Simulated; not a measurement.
Reaction (substitution at a C–C bond): `C=CCCCCCC` + `C=CC(=O)O` → `C=CC(=O)OCCCC` + `C=CCC`

Computed with an electronic-structure code on PBE0-D4/def2-TZVP structures; ΔE is electronic, products minus reactants. CCSD(T)/CBS is the MP2 limit (def2-TZVPP, def2-QZVPP) plus CCSD(T) − MP2 in def2-TZVPP, frozen cores. DFT in def2-TZVPP. B3LYP here is the variant with VWN-RPA as its local correlation; programs differ in this. HSE06 is defined as in plane-wave codes. One conformer a species, not always the lowest.

```tsv
level	ΔE (kJ/mol)
PBE0-D4	27.6
HSE06-D4	27.6
PBE0	26.8
B3LYP	19.3
MP2/def2-TZVPP	31.2
HF/def2-QZVPP	19.8
MP2/def2-QZVPP	32.6
SCS-MP2/def2-QZVPP	29.0
```

(1) What does CCSD(T)/CBS give? (Estimate.)

Largest T1 diagnostic among the species: 0.015.

## Answers

(1) The program gave: +28.8 kJ/mol. The listed levels differ from it by -1.2, -1.2, -2.0, -9.5, 2.4, -9.0, 3.8, 0.2 kJ/mol.

From PBE to PBE0 (25 % exact exchange), in def2-TZVPP and without D4, ΔE moves by +3.2 kJ/mol. At CCSD(T), def2-SVP lies −6.7 kJ/mol from the extrapolated value and def2-TZVPP −2.3 kJ/mol.

CCSD(T)/CBS has its own doubt, a few kJ/mol and more with outer-core shells, so smaller differences from it don't rank the levels.

Wall times of runs on species here (9 to 12 atoms): HSE06-D4/def2-TZVPP single point, 2.1 s on 2 threads; PBE0-D4/def2-TZVP vibrational analysis (2 runs), 27 s to 1.8 min each on 2 to 4 threads. The processor was AMD EPYC 9R45 (where recorded). Some hosts were shared, so the times are rough. The program was a development build.
